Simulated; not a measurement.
Results of a calculation; reference values are marked as such.
All-electron atom: Rf I in [Rn] 5f12.5 6d2 7s2 7p1.5 (fractional occupations, a model configuration).

Code: a radial shooting solver on a logarithmic mesh with Libxc functionals. Model: scalar-relativistic Kohn-Sham, PBE, spin-polarised, spherical densities, finite nucleus; open shells are filled with parallel spins first (spin-orbit coupling, left out, can overturn this in heavy ions); Fermi nuclear charge, rms radius 5.95 fm (estimated from 0.836 A^(1/3) + 0.57 fm).

Energy parts (eV):
part                       energy
total                 -1046543.05
kinetic                1308927.64
electron-nucleus      -2719795.85
Hartree                 380429.15
exchange-correlation    -16103.99

Orbitals (lengths in bohr, moments of r in powers of bohr; <r^-3> diverges for s and p1/2):
| orbital | occ. | eigenvalue (eV) | <r^-3> |
|---|---|---|---|
| 1s up | 1 | -157659.3 | - |
| 1s down | 1 | -157659.3 | - |
| 2s up | 1 | -30993.66 | - |
| 2s down | 1 | -30993.61 | - |
| 2p up | 3 | -24426.57 | 81660 |
| 2p down | 3 | -24426.51 | 81660 |
| 3s up | 1 | -8133.434 | - |
| 3s down | 1 | -8133.140 | - |
| 3p up | 3 | -6358.669 | 20810 |
| 3p down | 3 | -6358.349 | 20810 |
| 3d up | 5 | -5104.666 | 2028 |
| 3d down | 5 | -5104.393 | 2028 |
| 4s up | 1 | -2227.314 | - |
| 4s down | 1 | -2227.100 | - |
| 4p up | 3 | -1650.756 | 5832 |
| 4p down | 3 | -1650.578 | 5831 |
| 4d up | 5 | -1172.774 | 529.9 |
| 4d down | 5 | -1172.569 | 529.9 |
| 4f up | 7 | -702.2323 | 123.3 |
| 4f down | 7 | -701.9283 | 123.3 |
| 5s up | 1 | -538.7606 | - |
| 5s down | 1 | -537.8810 | - |
| 5p up | 3 | -351.4064 | 1561 |
| 5p down | 3 | -350.3491 | 1563 |
| 5d up | 5 | -183.9776 | 121.3 |
| 5d down | 5 | -182.8186 | 121.5 |
| 5f up | 7 | -30.3931 | 17.29 |
| 5f down | 5.5 | -29.1177 | 17.36 |
| 6s up | 1 | -88.3983 | - |
| 6s down | 1 | -87.0991 | - |
| 6p up | 3 | -42.6579 | 261.8 |
| 6p down | 3 | -41.2136 | 263.5 |
| 6d up | 2 | -7.3726 | 9.404 |
| 6d down | 0 | -5.7722 | 9.413 |
| 7s up | 1 | -9.3761 | - |
| 7s down | 1 | -7.8094 | - |
| 7p up | 1.5 | -2.9325 | 20.75 |
| 7p down | 0 | -1.7040 | 17.83 |

The highest occupied level is 7p up at -2.933 eV. The configuration is held as typed, so some empty levels lie below it. Summed over all electrons, <r^2> = 104.0 bohr^2, which gives a Langevin (diamagnetic) susceptibility term of -82.3 x 10^-6 cm^3/mol. The density falls to 0.001 e/bohr^3 at r = 5.27 bohr. Spin moment in Bohr magnetons: 5. The electron density at the nucleus is 1.951e+07 e/bohr^3 (large components only).

The calculation behind this took 0.62 s of wall time on one thread (processor not recorded).
